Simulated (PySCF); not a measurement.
In(NCMe)F3, C₂H₃F₃InN.
Geometry (PBE0-D3(BJ)/def2-SVP, Å), atoms numbered from 1 in this order:
```xyz
10
C2H3F3InN angstrom
In     0.0181   -0.0156   -2.5639
N      0.0267   -0.0060   -0.2574
C      0.0218   -0.0043    0.8939
C      0.0110    0.0000    2.3390
H     -1.0269   -0.0526    2.6984
H      0.4773    0.9235    2.7104
H      0.5709   -0.8670    2.7173
F      1.9511   -0.0169   -2.8355
F     -0.9668    1.6451   -2.8537
F     -0.9585   -1.6829   -2.8440
```

Theory: PySCF 2.14.0, PBE0-D3(BJ)/def2-SVP geometry optimisation, gas phase, def2 core potentials past Kr.

(1) Which atoms are bound to In1, and at what distances?

(2) List the angles at In1.

(3) What is the shape at In1?

(4) What are the other bond lengths?

(5) Give some angles away from the centre.

Results:

(1) 4 atoms: F8 1.952 Å, F9 1.952 Å, F10 1.952 Å, N2 2.307 Å. The nearest atom not counted as bound is C3, at 3.46 Å.

(2) 
```
     angle  degrees  distance of the outer atoms (Å)
 F8–In1–F9    118.6                             3.36
F8–In1–F10    118.3                             3.35
F9–In1–F10    116.9                             3.33
N2–In1–F10     98.6                             3.24
 N2–In1–F9     98.4                             3.23
 N2–In1–F8     97.8                             3.22
```

(3) Distorted tetrahedral: angles from 97.8° to 118.6°; τ4 = (360° − α − β)/141° = 0.87 with α and β the two widest (0 for a square, 1 for a tetrahedron).

(4) N2–C3 1.151 Å; C3–C4 1.445 Å; C4–H5, C4–H6, C4–H7 1.099 Å.

(5) In1–N2–C3 179.5°, N2–C3–C4 179.8°.

Point group: near C3v, missed by 0.09 Å at most; the miss may be what the optimiser left on a soft mode (C3 holds within 0.08 Å). Charge 0, singlet. PBE0-D3(BJ)/def2-SVP frequencies: not computed here.

The PBE0-D3(BJ)/def2-SVP geometry optimisation behind this (10 atoms in its input) took 52 s of wall time on one thread of Arm Neoverse V1, with a peak memory of 0.51 GiB. The host was shared with other jobs, which can slow a run.
